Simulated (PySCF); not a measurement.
C2F3, charge +1, singlet, at a GFN2-xTB geometry (a state made from the parent by changing its charge); PySCF with SCAN/STO-3G.

Here is a job for PySCF.
```python
from pyscf import gto, scf, dft

mol = gto.Mole()
mol.atom = '''
    F     1.15534573   -0.27859123    1.65921878
    C     0.64791534   -0.21945991    0.54912857
    C    -0.30479253    0.09007091   -0.33774232
    F    -0.22913886    1.14836299   -1.06021752
    F    -1.15495540   -0.78351243   -0.73992543
'''
mol.basis = 'sto-3g'
mol.charge = 1
mol.verbose = 4
mol.build()

mf = dft.RKS(mol)
mf.xc = 'scan'
mf.small_rho_cutoff = 0
mf.kernel()
mf.analyze()
```

It wrote (shortened):

```
PySCF version 2.14.0

[INPUT] verbose = 4
[INPUT] num. atoms = 5
[INPUT] num. electrons = 38
[INPUT] charge = 1
[INPUT] spin (= nelec alpha-beta = 2S) = 0
[INPUT] symmetry False subgroup None
[INPUT] Mole.unit = angstrom
[INPUT] Symbol           X                Y                Z      unit          X                Y                Z       unit  Magmom
[...]
nuclear repulsion = 163.798002543637
number of shells = 15
number of NR pGTOs = 75
number of NR cGTOs = 25
basis = sto-3g
ecp = {}

******** <class 'pyscf.dft.rks.RKS'> ********
method = RKS
initial guess = minao
damping factor = 0
level_shift factor = 0
DIIS = <class 'pyscf.scf.diis.CDIIS'>
diis_start_cycle = 1
diis_space = 8
diis_damp = 0
SCF conv_tol = 1e-09
SCF conv_tol_grad = None
SCF max_cycles = 50
direct_scf = True
direct_scf_tol = 1e-13
XC library pyscf.dft.libxc version 7.1.2
    S. Lehtola, C. Steigemann, M. J. T. Oliveira, and M. A. L. Marques,  SoftwareX 7, 1–5 (2018)
XC functionals = scan
    J. Sun, A. Ruzsinszky, and J. P. Perdew,  Phys. Rev. Lett. 115, 036402 (2015)
    J. Sun, A. Ruzsinszky, and J. P. Perdew,  Phys. Rev. Lett. 115, 036402 (2015)
radial grids:
    Treutler-Ahlrichs [JCP 102, 346 (1995); DOI:10.1063/1.469408] (M4) radial grids

becke partition: Becke, JCP 88, 2547 (1988); DOI:10.1063/1.454033
pruning grids: <function nwchem_prune>
grids dens level: 3
symmetrized grids: False
atomic radii adjust function: <function treutler_atomic_radii_adjust>
small_rho_cutoff = 0
Set gradient conv threshold to 3.16228e-05
Initial guess from minao.
tot grids = 71024
init E= -371.325759960076
[...]
cycle= 1 E= -369.809940390297  delta_E= 1.52  |g|= 0.675  |ddm|= 3.47
[...]
cycle= 2 E= -366.940695115724  delta_E= 2.87  |g|= 2.78  |ddm|= 4.18
[...]
cycle= 3 E= -369.661011432869  delta_E= -2.72  |g|= 0.998  |ddm|= 4.05
[...]
cycle= 4 E= -369.974396118954  delta_E= -0.313  |g|= 0.0749  |ddm|=  1.3
[...]
cycle= 5 E= -369.97429443991  delta_E= 0.000102  |g|= 0.0718  |ddm|= 0.146
[...]
cycle= 6 E= -369.976104519242  delta_E= -0.00181  |g|= 0.00507  |ddm|= 0.106
[...]
cycle= 7 E= -369.976110746943  delta_E= -6.23e-06  |g|= 0.00211  |ddm|= 0.00811
[...]
cycle= 8 E= -369.9761121041  delta_E= -1.36e-06  |g|= 0.00118  |ddm|= 0.00371
[...]
cycle= 9 E= -369.976112618751  delta_E= -5.15e-07  |g|= 0.000141  |ddm|= 0.00193
[...]
cycle= 10 E= -369.976112625255  delta_E= -6.5e-09  |g|= 6.19e-06  |ddm|= 0.0002
[...]
cycle= 11 E= -369.976112625272  delta_E= -1.67e-11  |g|= 1.14e-06  |ddm|= 1.91e-05
[...]
Extra cycle  E= -369.97611262527  delta_E= 1.48e-12  |g|= 2.18e-06  |ddm|= 7.16e-06
converged SCF energy = -369.97611262527
**** SCF Summaries ****
Total Energy =                        -369.976112625270275
Nuclear Repulsion Energy =             163.798002543637352
One-electron Energy =                 -826.518905443936205
Two-electron Energy =                  292.744790275028492
Two-electron Coulomb Energy =          334.373141658375857
DFT Exchange-Correlation Energy =      -41.628351383347372
HOMO-LUMO gap [eV] =                     1.333696822641422
**** MO energy ****
[...]
 ** Mulliken pop on meta-lowdin orthogonal AOs  **
 ** Mulliken pop  **
[...]
 ** Mulliken atomic charges  **
charge of    0F =      0.28736
charge of    1C =      0.22590
charge of    2C =      0.22877
charge of    3F =      0.12895
charge of    4F =      0.12902

WARN: System has nonzero charge 1; the dipole moment is origin-dependent.
Location of origin: [0. 0. 0.]

Dipole moment(X, Y, Z, Debye):  0.90570, -0.17546,  1.55988
```
